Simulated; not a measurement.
Reaction (homolysis of the B–Si bond): `CB([SiH3])[SiH3]` → `C[B][SiH3]`• + `[SiH3]`•

Gas-phase electronic energies from the program, PBE0-D4/def2-TZVP geometries. CCSD(T)/CBS is the MP2 limit (def2-TZVPP, def2-QZVPP) plus CCSD(T) − MP2 in def2-TZVPP, frozen cores. This one scheme is used for every species. Open shells (•) are unrestricted, without spin–orbit coupling.

| level | ΔE (eV) |
| --- | --- |
| SCS-MP2/def2-QZVPP | 3.68 |
| CCSD/CBS(def2) | 3.59 |

What does CCSD(T)/CBS give? (An estimate is asked.)

The calculation gave: +3.68 eV. The listed levels differ from it by 0.00, -0.09 eV.

What do rigid-rotor, harmonic-oscillator terms from PBE0-D4/def2-TZVP frequencies (298.15 K, 1 bar) make of the CCSD(T)/CBS value? (Estimate.)

Computed: ΔZPE = -0.15 eV, ΔH = +3.56 eV, ΔS = 157 J/(mol·K), ΔG = +3.08 eV. Open shells count their whole term as degenerate. Modes under 50 cm⁻¹ make the entropy rough.

Largest T1 diagnostic among the species: 0.015.

From BLYP to BHLYP (50 % exact exchange), in def2-TZVPP and without D4, ΔE moves by +0.11 eV. Leaving LDA and LC-ωPBE aside and taking each functional with its dispersion term where it has one, the values, not all of them listed here, spread over 0.34 eV, from r2SCANh-D4 to ωB97X-V. LDA lies +0.54 eV from PBE without D4, its usual overbinding.

CCSD(T)/CBS has its own doubt, a few kJ/mol and more with outer-core shells, so smaller differences from it don't rank the levels.

Wall-clock times of runs on species here (4 to 13 atoms): LC-wPBE/def2-TZVPP single point, 1.1 s on 2 threads; PBE0-D4/def2-TZVP vibrational analysis (3 runs), 19 to 90 s each on 2 threads, plus one NVIDIA H100 GPU for one of the runs. The processor was AMD EPYC 7R13 (where recorded). Some hosts and some GPUs were shared, and the program was a development build.
